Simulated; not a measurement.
Results of a calculation; reference values are marked as such.
Fm I, configuration [Rn] 5f12 7s2.

Code: a radial shooting solver on a logarithmic mesh with Libxc functionals. Model: Dirac Kohn-Sham, BP86, spin-unpolarised, spherical densities, finite nucleus; open shells are shared between the two j in proportion to 2j + 1; Fermi nuclear charge, rms radius 5.89 fm (estimated from 0.836 A^(1/3) + 0.57 fm).

Energy parts (eV):
| part | energy |
|---|---|
| total | -949252.57 |
| kinetic | 1221670.75 |
| electron-nucleus | -2505542.04 |
| Hartree | 349970.33 |
| exchange-correlation | -15351.61 |

Orbitals (lengths in bohr, moments of r in powers of bohr):
[
 {"orbital": "1s1/2", "occ.": "2", "eigenvalue (eV)": "-142150.4", "<r^4>": "1.242e-07"},
 {"orbital": "2s1/2", "occ.": "2", "eigenvalue (eV)": "-27428.03", "<r^4>": "0.00001608"},
 {"orbital": "2p1/2", "occ.": "2", "eigenvalue (eV)": "-26569.56", "<r^4>": "8.901e-06"},
 {"orbital": "2p3/2", "occ.": "4", "eigenvalue (eV)": "-20721.59", "<r^4>": "0.00001967"},
 {"orbital": "3s1/2", "occ.": "2", "eigenvalue (eV)": "-7101.522", "<r^4>": "0.0005710"},
 {"orbital": "3p1/2", "occ.": "2", "eigenvalue (eV)": "-6698.770", "<r^4>": "0.0004747"},
 {"orbital": "3p3/2", "occ.": "4", "eigenvalue (eV)": "-5322.241", "<r^4>": "0.0008435"},
 {"orbital": "3d3/2", "occ.": "4", "eigenvalue (eV)": "-4686.520", "<r^4>": "0.0005220"},
 {"orbital": "3d5/2", "occ.": "6", "eigenvalue (eV)": "-4422.038", "<r^4>": "0.0006113"},
 {"orbital": "4s1/2", "occ.": "2", "eigenvalue (eV)": "-1892.265", "<r^4>": "0.01112"},
 {"orbital": "4p1/2", "occ.": "2", "eigenvalue (eV)": "-1703.976", "<r^4>": "0.01105"},
 {"orbital": "4p3/2", "occ.": "4", "eigenvalue (eV)": "-1330.349", "<r^4>": "0.01837"},
 {"orbital": "4d3/2", "occ.": "4", "eigenvalue (eV)": "-1032.550", "<r^4>": "0.01836"},
 {"orbital": "4d5/2", "occ.": "6", "eigenvalue (eV)": "-966.2168", "<r^4>": "0.02098"},
 {"orbital": "4f5/2", "occ.": "6", "eigenvalue (eV)": "-573.8781", "<r^4>": "0.01953"},
 {"orbital": "4f7/2", "occ.": "8", "eigenvalue (eV)": "-555.4547", "<r^4>": "0.02081"},
 {"orbital": "5s1/2", "occ.": "2", "eigenvalue (eV)": "-433.5899", "<r^4>": "0.1813"},
 {"orbital": "5p1/2", "occ.": "2", "eigenvalue (eV)": "-355.6083", "<r^4>": "0.2090"},
 {"orbital": "5p3/2", "occ.": "4", "eigenvalue (eV)": "-258.8504", "<r^4>": "0.3528"},
 {"orbital": "5d3/2", "occ.": "4", "eigenvalue (eV)": "-144.5643", "<r^4>": "0.5448"},
 {"orbital": "5d5/2", "occ.": "6", "eigenvalue (eV)": "-130.2590", "<r^4>": "0.6357"},
 {"orbital": "6s1/2", "occ.": "2", "eigenvalue (eV)": "-59.5604", "<r^4>": "4.534"},
 {"orbital": "6p1/2", "occ.": "2", "eigenvalue (eV)": "-36.4488", "<r^4>": "7.506"},
 {"orbital": "6p3/2", "occ.": "4", "eigenvalue (eV)": "-21.8587", "<r^4>": "16.82"},
 {"orbital": "5f5/2", "occ.": "5.14286", "eigenvalue (eV)": "-6.0741", "<r^4>": "5.863"},
 {"orbital": "7s1/2", "occ.": "2", "eigenvalue (eV)": "-4.2247", "<r^4>": "447.3"},
 {"orbital": "5f7/2", "occ.": "6.85714", "eigenvalue (eV)": "-4.1177", "<r^4>": "8.039"}
]

The highest occupied level is 5f7/2 at -4.118 eV. The electron density at the nucleus is 1.218e+07 e/bohr^3.

The calculation behind this took 0.24 s on one thread (processor not recorded).
